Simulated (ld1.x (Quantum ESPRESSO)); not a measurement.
# LDA (PZ) TM dataset for Ga, fully relativistic all-electron reference.

Input for ld1.x (Quantum ESPRESSO) 7.5:

```
&input
   title='Ga', zed=31., rel=2, dft='PZ', iswitch=3,
   config='[Ar] 3d10 4s2 4p1 4f-2', rel_dist='average',
   nld=7, rlderiv=3.00, eminld=-3.0, emaxld=5.0, deld=0.02
 /
 &inputp
   pseudotype=2, tm=.true., lloc=-1, rcloc=0.55,
   nlcc=.false.,
   file_pseudopw='Ga.UPF', file_wfcaegen='ae.wfc', file_wfcncgen='nc.wfc', file_beta='beta', file_chi='chi'
 /
4
4S  1  0   2.00   0.00  1.70  1.70  0.0
4P  2  1   1.00   0.00  2.75  2.75  0.0
3D  3  2  10.00   0.00  0.60  0.60  0.0
4F  4  3  -2.00   0.10  2.20  2.20  0.0
 &test
   configts(1)='3d10 4s2 4p1'
 /
```

Command:

```bash
ld1.x < Ga.in > Ga.out
```

Resulting log (shortened: banner, matrices, multipoles, cross overlaps and the repeated all-electron block are left out):

```
Program LD1 v.7.5
     --------------------------- All-electron run ----------------------------

     Ga
     dirac relativistic calculation

     atomic number is 31.00
     dft =PZ   lsd =0 sic =0 latt =0  beta=0.20 tr2=1.0E-14
     Exchange-correlation= PZ
                           (   1   1   0   0   0   0   0)
     mesh =1205 r(mesh) = 101.09016 a.u. xmin = -7.00 dx = 0.01250
     1 Ry =  13.60569312 eV, c = 137.03599908

     n l j   nl                  e(Ry)          e(Ha)          e(eV)
     Spin orbit split results
     1 0 0.5 1S 1( 2.00)      -750.2589      -375.1294    -10207.7918
     2 0 0.5 2S 1( 2.00)       -92.5777       -46.2888     -1259.5836
     2 1 0.5 2P 1( 2.00)       -82.0483       -41.0241     -1116.3240
     2 1 1.5 2P 1( 4.00)       -80.0201       -40.0101     -1088.7291
     3 0 0.5 3S 1( 2.00)       -10.8325        -5.4163      -147.3841
     3 1 0.5 3P 1( 2.00)        -7.4290        -3.7145      -101.0769
     3 1 1.5 3P 1( 4.00)        -7.1615        -3.5807       -97.4368
     3 2 1.5 3D 1( 4.00)        -1.4461        -0.7230       -19.6750
     3 2 2.5 3D 1( 6.00)        -1.4120        -0.7060       -19.2118
     4 0 0.5 4S 1( 2.00)        -0.6742        -0.3371        -9.1731
     4 1 0.5 4P 1( 0.33)        -0.2073        -0.1036        -2.8204
     4 1 1.5 4P 1( 0.67)        -0.1983        -0.0992        -2.6985
     Averaged results
     1 0     1S 1( 2.00)      -750.2589      -375.1294    -10207.7918
     2 0     2S 1( 2.00)       -92.5777       -46.2888     -1259.5836
     2 1     2P 1( 6.00)       -80.6962       -40.3481     -1097.9274
     3 0     3S 1( 2.00)       -10.8325        -5.4163      -147.3841
     3 1     3P 1( 6.00)        -7.2507        -3.6253       -98.6502
     3 2     3D 1(10.00)        -1.4257        -0.7128       -19.3970
     4 0     4S 1( 2.00)        -0.6742        -0.3371        -9.1731
     4 1     4P 1( 1.00)        -0.2013        -0.1007        -2.7391

     final scf error:  5.8E-15 reached in  26 iterations

     Etot =   -3882.398150 Ry,   -1941.199075 Ha,  -52822.717811 eV

     Ekin =    3957.995042 Ry,    1978.997521 Ha,   53851.265918 eV
     Encl =   -9373.786805 Ry,   -4686.893403 Ha, -127536.866670 eV
     Eh   =    1678.729257 Ry,     839.364628 Ha,   22840.275104 eV
     Exc  =    -145.335643 Ry,     -72.667822 Ha,   -1977.392162 eV

     normalization and overlap integrals

     s(1S/1S) =  1.000000  <r> =   0.0487  <r2> =    0.0032  r(max) =   0.0319
     s(2S/2S) =  1.000000  <r> =   0.2180  <r2> =    0.0561  r(max) =   0.1833
     s(2P/2P) =  1.000000  <r> =   0.1885  <r2> =    0.0436  r(max) =   0.1446
     s(2P/2P) =  1.000000  <r> =   0.1920  <r2> =    0.0452  r(max) =   0.1482
     s(3S/3S) =  1.000000  <r> =   0.6530  <r2> =    0.4928  r(max) =   0.5647
     s(3P/3P) =  1.000000  <r> =   0.6726  <r2> =    0.5343  r(max) =   0.5647
     s(3P/3P) =  1.000000  <r> =   0.6835  <r2> =    0.5518  r(max) =   0.5718
     s(3D/3D) =  1.000000  <r> =   0.8074  <r2> =    0.8561  r(max) =   0.5305
     s(3D/3D) =  1.000000  <r> =   0.8139  <r2> =    0.8707  r(max) =   0.5305
     s(4S/4S) =  1.000000  <r> =   2.3306  <r2> =    6.3266  r(max) =   1.8748
     s(4P/4P) =  1.000000  <r> =   3.3286  <r2> =   13.3733  r(max) =   2.4993
     s(4P/4P) =  1.000000  <r> =   3.3961  <r2> =   13.9209  r(max) =   2.5307

     ------------------------ End of All-electron run ------------------------

     --------------------- Generating NC pseudopotential ---------------------

      Generating local potential from pseudized AE potential:
      Matching radius rcloc =   0.5500

      Local pseudo, rcloc= 0.544 Estimated cut-off energy=    82.42 Ry

     Fully relativistic calculation: |psi|^2

     Wfc 4S LC norm =  0.99994795 SC norm =  0.00005082 missing  0.00000123

     Wfc 4P LC norm =  0.99997452 SC norm =  0.00002537 missing  0.00000011

     Wfc 4P LC norm =  0.99997552 SC norm =  0.00002147 missing  0.00000302

     Wfc 3D LC norm =  0.99965284 SC norm =  0.00034716 missing  0.00000000

     Wfc 3D LC norm =  0.99965666 SC norm =  0.00034331 missing  0.00000004

      Wfc   4S  rcut= 1.718  Using Troullier-Martins method

      Wfc   4P  rcut= 2.762  Using Troullier-Martins method

      Wfc   4P  rcut= 2.762  Using Troullier-Martins method

      Wfc   3D  rcut= 0.601  Using Troullier-Martins method

      Wfc   3D  rcut= 0.601  Using Troullier-Martins method

      Wfc   4F  rcut= 2.206  Using Troullier-Martins method

      Wfc   4F  rcut= 2.206  Using Troullier-Martins method

     ------------------- End of pseudopotential generation -------------------

     Computing logarithmic derivative in   2.99601
     Computing logarithmic derivative in   2.99601
     Computing the partial wave expansion
     R is outside the sphere for l=    0 j= 0.50
     R is outside the sphere for l=    1 j= 0.50
     R is outside the sphere for l=    1 j= 1.50
     R is outside the sphere for l=    2 j= 1.50
     R is outside the sphere for l=    2 j= 2.50
     R is outside the sphere for l=    3 j= 2.50
     R is outside the sphere for l=    3 j= 3.50

     ---------------------- Testing the pseudopotential ----------------------

     Ga
     dirac relativistic calculation

     atomic number is 31.00   valence charge is 13.00
     dft =PZ   lsd =0 sic =0 latt =0  beta=0.20 tr2=1.0E-14
     mesh =1205 r(mesh) = 101.09016 xmin = -7.00 dx = 0.01250

     n l  j  nl             e AE (Ry)       e PS (Ry)    De AE-PS (Ry)
     3 2 1.5 3D   1( 4.00)       -1.44608       -1.44487       -0.00121
     3 2 2.5 3D   1( 6.00)       -1.41204       -1.41230        0.00026
     1 0 0.5 4S   1( 2.00)       -0.67421       -0.67421        0.00000
     2 1 0.5 4P   1( 0.33)       -0.20729       -0.20729       -0.00000
     2 1 1.5 4P   1( 0.67)       -0.19833       -0.19833        0.00000

     eps = 9.6E-15  iter = 15

     Etot =   -3882.398150 Ry,   -1941.199075 Ha,  -52822.717811 eV
     Etotps =  -154.281092 Ry,     -77.140546 Ha,   -2099.101194 eV

     Ekin =     251.324776 Ry,     125.662388 Ha,    3419.447780 eV
     Encl =    -505.015904 Ry,    -252.507952 Ha,   -6871.091412 eV
     Ehrt =     144.839103 Ry,      72.419552 Ha,    1970.636389 eV
     Ecxc =     -20.172083 Ry,     -10.086042 Ha,    -274.455172 eV
     Epseu=     -25.256984 Ry,     -12.628492 Ha,    -343.638778 eV

     ---------------------- End of pseudopotential test ----------------------
```

Note: ghost states, extra bound levels that the all-electron valence spectrum of the same l lacks: s at -634.4 eV, p3/2 at -189.6 eV, p1/2 at -185.6 eV. A true bound ghost makes a file unfit for plane-wave use.

Generation and configuration tests took about 1.7 s on one core of a shared server CPU.

Transferability test of the new file with ld1.x, input:

```
&input
   title='Ga', zed=31., rel=2, dft='PZ', iswitch=2,
   config='[Ar] 3d10 4s2 4p1 4f-2', rel_dist='average'
 /
 &test
   file_pseudo='Ga.UPF', nconf=8,
   configts(1)='3d10 4s2 4p1',
   configts(2)='3d10 4s2 4p0',
   configts(3)='3d10 4s1 4p0',
   configts(4)='3d10 4s0 4p0',
   configts(5)='3d10 4s1 4p1',
   configts(6)='3d10 4s2 4p0.5',
   configts(7)='3d10 4s2 4p1.3',
   configts(8)='3d9 4s2 4p1'
 /
```

```bash
ld1.x < Ga.test.in > Ga.test.out
```

Pseudopotential blocks of its output, shortened (energy terms left out; the distinct warnings before each block abridged to one line each):

```
     ---------------------- Testing the pseudopotential ----------------------

     n l  j  nl             e AE (Ry)       e PS (Ry)    De AE-PS (Ry)
     3 2 1.5 3D   1( 4.00)       -1.44608       -1.44487       -0.00121
     3 2 2.5 3D   1( 6.00)       -1.41204       -1.41230        0.00026
     1 0 0.5 4S   1( 2.00)       -0.67421       -0.67421        0.00000
     2 1 0.5 4P   1( 0.33)       -0.20729       -0.20729       -0.00000
     2 1 1.5 4P   1( 0.67)       -0.19833       -0.19833        0.00000

     eps = 3.8E-15  iter = 16

     Etot =   -3882.398150 Ry,   -1941.199075 Ha,  -52822.717811 eV
     Etotps =  -154.281091 Ry,     -77.140545 Ha,   -2099.101179 eV

     ---------------------- End of pseudopotential test ----------------------

          ---------------------- Testing the pseudopotential ----------------------

     n l  j  nl             e AE (Ry)       e PS (Ry)    De AE-PS (Ry)
     3 2 1.5 3D   1( 4.00)       -2.05994       -2.05549       -0.00445
     3 2 2.5 3D   1( 6.00)       -2.02583       -2.02289       -0.00294
     1 0 0.5 4S   1( 2.00)       -1.22428       -1.22432        0.00004
     2 1 0.5 4P   1( 0.00)       -0.69279       -0.69294        0.00016
     2 1 1.5 4P   1( 0.00)       -0.67960       -0.67977        0.00017

     eps = 3.3E-15  iter = 11

     Etot =   -3881.965235 Ry,   -1940.982617 Ha,  -52816.827701 eV
     Etotps =  -153.848152 Ry,     -76.924076 Ha,   -2093.210750 eV
     dEtot_ae =       0.432915 Ry
     dEtot_ps =       0.432939 Ry,   Delta E=      -0.000023 Ry

     ---------------------- End of pseudopotential test ----------------------

          ---------------------- Testing the pseudopotential ----------------------

     n l  j  nl             e AE (Ry)       e PS (Ry)    De AE-PS (Ry)
     3 2 1.5 3D   1( 4.00)       -2.94083       -2.92661       -0.01422  !
     3 2 2.5 3D   1( 6.00)       -2.90644       -2.89384       -0.01260  !
     1 0 0.5 4S   1( 1.00)       -1.94584       -1.94565       -0.00019
     2 1 0.5 4P   1( 0.00)       -1.33816       -1.33946        0.00129
     2 1 1.5 4P   1( 0.00)       -1.31972       -1.32108        0.00136

     eps = 2.3E-15  iter = 13

     Etot =   -3880.384794 Ry,   -1940.192397 Ha,  -52795.324703 eV
     Etotps =  -152.267853 Ry,     -76.133926 Ha,   -2071.709679 eV
     dEtot_ae =       2.013356 Ry
     dEtot_ps =       2.013238 Ry,   Delta E=       0.000118 Ry

     ---------------------- End of pseudopotential test ----------------------

          Warning: n=1, l=0 expected 0 nodes, found 1
     Warning: n=2, l=1 expected 0 nodes, found 1
     ---------------------- Testing the pseudopotential ----------------------

     n l  j  nl             e AE (Ry)       e PS (Ry)    De AE-PS (Ry)
     3 2 1.5 3D   1( 4.00)       -3.90436       -3.88106       -0.02329  !
     3 2 2.5 3D   1( 6.00)       -3.86959       -3.84804       -0.02155  !
     1 0 0.5 4S   1( 0.00)       -2.69761       -2.69761        0.00000
     2 1 0.5 4P   1( 0.00)       -2.01348       -2.01348        0.00000
     2 1 1.5 4P   1( 0.00)       -1.98909       -1.98909        0.00000

     eps = 1.3E-16  iter =  9

     Etot =   -3878.062223 Ry,   -1939.031112 Ha,  -52763.724524 eV
     Etotps =  -149.944834 Ry,     -74.972417 Ha,   -2040.103400 eV
     dEtot_ae =       4.335927 Ry
     dEtot_ps =       4.336257 Ry,   Delta E=      -0.000330 Ry

     ---------------------- End of pseudopotential test ----------------------

          ---------------------- Testing the pseudopotential ----------------------

     n l  j  nl             e AE (Ry)       e PS (Ry)    De AE-PS (Ry)
     3 2 1.5 3D   1( 4.00)       -2.19253       -2.18366       -0.00887  !
     3 2 2.5 3D   1( 6.00)       -2.15831       -2.15097       -0.00734  !
     1 0 0.5 4S   1( 1.00)       -1.30467       -1.30364       -0.00103
     2 1 0.5 4P   1( 0.33)       -0.75911       -0.75895       -0.00017
     2 1 1.5 4P   1( 0.67)       -0.74508       -0.74493       -0.00014

     eps = 1.3E-16  iter = 13

     Etot =   -3881.417854 Ry,   -1940.708927 Ha,  -52809.380201 eV
     Etotps =  -153.301269 Ry,     -76.650634 Ha,   -2085.770018 eV
     dEtot_ae =       0.980296 Ry
     dEtot_ps =       0.979822 Ry,   Delta E=       0.000474 Ry

     ---------------------- End of pseudopotential test ----------------------

          ---------------------- Testing the pseudopotential ----------------------

     n l  j  nl             e AE (Ry)       e PS (Ry)    De AE-PS (Ry)
     3 2 1.5 3D   1( 4.00)       -1.73099       -1.72849       -0.00250
     3 2 2.5 3D   1( 6.00)       -1.69692       -1.69590       -0.00102
     1 0 0.5 4S   1( 2.00)       -0.93349       -0.93344       -0.00005
     2 1 0.5 4P   1( 0.17)       -0.43541       -0.43540       -0.00001
     2 1 1.5 4P   1( 0.33)       -0.42441       -0.42441       -0.00000

     eps = 7.8E-15  iter = 15

     Etot =   -3882.242252 Ry,   -1941.121126 Ha,  -52820.596716 eV
     Etotps =  -154.125192 Ry,     -77.062596 Ha,   -2096.980060 eV
     dEtot_ae =       0.155898 Ry
     dEtot_ps =       0.155899 Ry,   Delta E=      -0.000002 Ry

     ---------------------- End of pseudopotential test ----------------------

          ---------------------- Testing the pseudopotential ----------------------

     n l  j  nl             e AE (Ry)       e PS (Ry)    De AE-PS (Ry)
     3 2 1.5 3D   1( 4.00)       -1.30298       -1.30218       -0.00079
     3 2 2.5 3D   1( 6.00)       -1.26894       -1.26961        0.00067
     1 0 0.5 4S   1( 2.00)       -0.54018       -0.54022        0.00004
     2 1 0.5 4P   1( 0.43)       -0.09007       -0.09009        0.00002
     2 1 1.5 4P   1( 0.87)       -0.08229       -0.08231        0.00002

     eps = 6.1E-15  iter = 13

     Etot =   -3882.440634 Ry,   -1941.220317 Ha,  -52823.295829 eV
     Etotps =  -154.323576 Ry,     -77.161788 Ha,   -2099.679221 eV
     dEtot_ae =      -0.042484 Ry
     dEtot_ps =      -0.042485 Ry,   Delta E=       0.000002 Ry

     ---------------------- End of pseudopotential test ----------------------

          BEWARE! Errors in PS-KS equations
     Warning: n=3, l=2 expected 0 nodes, found 1
     ---------------------- Testing the pseudopotential ----------------------

     n l  j  nl             e AE (Ry)       e PS (Ry)    De AE-PS (Ry)
     3 2 1.5 3D   1( 3.60)       -2.75573       -5.61415        2.85842  !
     3 2 2.5 3D   1( 5.40)       -2.71909       -5.57807        2.85898  !
     1 0 0.5 4S   1( 2.00)       -1.44015       -1.84371        0.40356  !
     2 1 0.5 4P   1( 0.33)       -0.84446       -0.84446        0.00000
     2 1 1.5 4P   1( 0.67)       -0.82749       -0.82749        0.00000

     eps = 6.0E-15  iter = 36

     Etot =   -3880.342775 Ry,   -1940.171388 Ha,  -52794.753015 eV
     Etotps =  -149.756621 Ry,     -74.878311 Ha,   -2037.542629 eV
     dEtot_ae =       2.055375 Ry
     dEtot_ps =       4.524470 Ry,   Delta E=      -2.469095 Ry

     ---------------------- End of pseudopotential test ----------------------
```
